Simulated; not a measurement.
Results of a calculation; reference values are marked as such.
Exchange energies: the exact (Fock) value of the Kohn-Sham orbitals and density-functional approximations, in hartree. Species: Mn [Ar] 3d5 4s2; Ge4+ [Ar] 3d10; Rf2+ [Rn] 5f14 7s2; Bk4+ [Rn] 5f7; Yb [Xe] 4f14 6s2. Level of theory: non-relativistic Kohn-Sham, PBE, spin-polarised, spherical densities, point nucleus (a radial shooting solver on a logarithmic mesh with Libxc functionals). Every spin shell is full or empty, so the densities are truly spherical. Functionals are evaluated on that one density, not self-consistently.

functional        Mn      Ge4+      Rf2+      Bk4+        Yb
exact       -50.8762  -76.3357  -527.453  -469.253  -275.800
LDA          -47.613   -71.909   -509.80   -452.80   -265.34
B88          -51.002   -76.439   -527.86   -469.45   -276.76
PBE          -50.750   -76.058   -525.85   -467.62   -275.60
RPBE         -50.940   -76.294   -526.35   -468.10   -275.97
PW86         -51.131   -76.450   -525.10   -467.06   -275.67
OPTX         -51.199   -77.017   -539.19   -479.12   -281.31
B86b         -51.028   -76.437   -527.47   -469.11   -276.61
TPSS         -51.009   -76.358   -525.00   -466.97   -275.45
SCAN         -51.080   -76.547   -527.46   -469.23   -276.61
TASK         -49.487   -74.489   -518.85   -461.31   -270.87

Time and hardware: 5 timed runs behind this took 0.24 to 0.53 s of wall time each (median 0.47 s), on one thread (processor not recorded).
